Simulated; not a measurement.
Reactions of C₂H₄BFO, SMILES `C=C(O)BF`.

Calculated with an electronic-structure code (gas phase, PBE0-D4/def2-TZVP geometries, no zero-point term in ΔE). CCSD(T)/CBS is the MP2 limit (def2-TZVPP, def2-QZVPP) plus CCSD(T) − MP2 in def2-TZVPP, frozen cores. This one scheme is used for every species. DFT in def2-TZVPP. For Br outer-core shells are correlated without core-valence functions, which leaves a few kJ/mol of doubt a bond. Scalar relativity is left out up to krypton. Each species was taken in one conformer, which may not be the lowest.

```
                                                 reaction  PBE-D4 (eV)  CCSD/CBS(def2) (eV)
    `C=C(O)BF` + `C[SiH](N)O` → `C[SiH](N)BF` + `C=C(O)O`         1.95                 2.22
`C=C(O)BF` + `FB([SiH3])Br` → `FBB([SiH3])Br` + `C=C(O)F`         2.31                 2.45
                  `C=C(O)BF` + `FCS` → `C=C(O)SCF` + `BF`         0.50                 0.56
                      `C=C(O)BF` + H₂O → `C=C(O)O` + `BF`         0.64                 0.70
```

Problem. Give the CCSD(T)/CBS values in the same order. (Best estimate.)

Solution. The program gave: 2.22, 2.46, 0.52, 0.73 eV.

Largest T1 diagnostic: 0.013, for `C=C(O)BF`.

Wall times of runs on species here (3 to 12 atoms): PBE-D4/def2-TZVPP single point (11 runs), 0.25 to 3.1 s each; PBE0-D4/def2-TZVP vibrational analysis (9 runs), 0.8 s to 3 min each. They ran on 2 to 4 threads of various Arm Neoverse and Intel Xeon processors (where recorded). Some hosts were shared, and the program was a development build.
